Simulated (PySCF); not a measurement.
Geometry (Å), atoms numbered from 1 in this order:
```xyz
21

Zn    1.1317    0.4014    1.0067
Cl    0.3715    0.3774    3.0579
Cl    2.9630    0.7571   -0.1353
O    -0.2639    1.6216    0.0208
C     0.0046    2.2050   -1.2354
C    -1.4739    2.0265    0.6237
H     1.0068    1.8713   -1.5349
H    -0.0027    3.3057   -1.1586
H    -0.7472    1.8887   -1.9792
H    -1.4970    3.1234    0.7409
H    -2.3368    1.7091    0.0133
H    -1.5088    1.5561    1.6151
O     0.4907   -1.4503    0.2448
C    -0.4011   -2.2815    0.9563
C     1.0946   -2.0502   -0.8811
H    -0.7289   -1.7180    1.8395
H     0.1097   -3.2026    1.2853
H    -1.2652   -2.5515    0.3252
H     1.6271   -2.9712   -0.5880
H     0.3347   -2.2971   -1.6424
H     1.8191   -1.3273   -1.2782
```

Calculated, not measured (PySCF 2.14.0 with density-fitted response routines): NMR shieldings at B3LYP/pcSseg-1 (pcSseg-2 on Zn)/GIAO, geometry from PBE0-D3(BJ)/def2-SVP. Relativity neglected, averaged over atoms made equivalent by symmetry, fast rotation or ring inversion, one computed conformer, no solvent model.

Scale: $^{13}$C (σref 179.24) and $^{1}$H (σref 31.38) against TMS; $^{35}$Cl (σref 930.46) vs HCl; $^{17}$O (σref 334.04) vs H2O (reference shieldings calculated alike).

```json
{"atoms": "C5/C6/C14/C15", "nucleus": "$^{13}$C", "count": "4", "δ (ppm)": "60.9"}
{"atoms": "Cl2/Cl3", "nucleus": "$^{35}$Cl", "count": "2", "δ (ppm)": "?"}
{"atoms": "H7/H8/H9/H10/H11/H12/H16/H17/H18/H19/H20/H21", "nucleus": "$^{1}$H", "count": "12", "δ (ppm)": "?"}
{"atoms": "O4/O13", "nucleus": "$^{17}$O", "count": "2", "δ (ppm)": "10.1"}
```

Q: Estimate the values marked ?.

A: 
- H7/H8/H9/H10/H11/H12/H16/H17/H18/H19/H20/H21: 3.65 ppm, hydrogen on a carbon bonded to O
- Cl2/Cl3: -145 ppm, chlorine bonded to Zn

Shifts are as computed, not scaled to solution data. Of 1313 compounds with measured shifts, 239 miss one by over three times the rms of a fit or turn the order of signals round; such compounds aren't used in these exercises. The averaged H atoms aren't alike in the static structure (σ from 26 to 28 ppm); the average presumes fast exchange among these sites. Experimental scales use liquid or dissolved standards, which lie at an offset from isolated H2O (liquid H2O: subtract about 36 ppm).

The B3LYP/pcSseg-1 Zn:pcSseg-2 NMR shielding run behind this (21 atoms in its input) needed 96 s on 2 threads of Intel Xeon Platinum 8259CL, with a peak memory of 2.3 GiB. The host was shared with other jobs, which can slow a run.
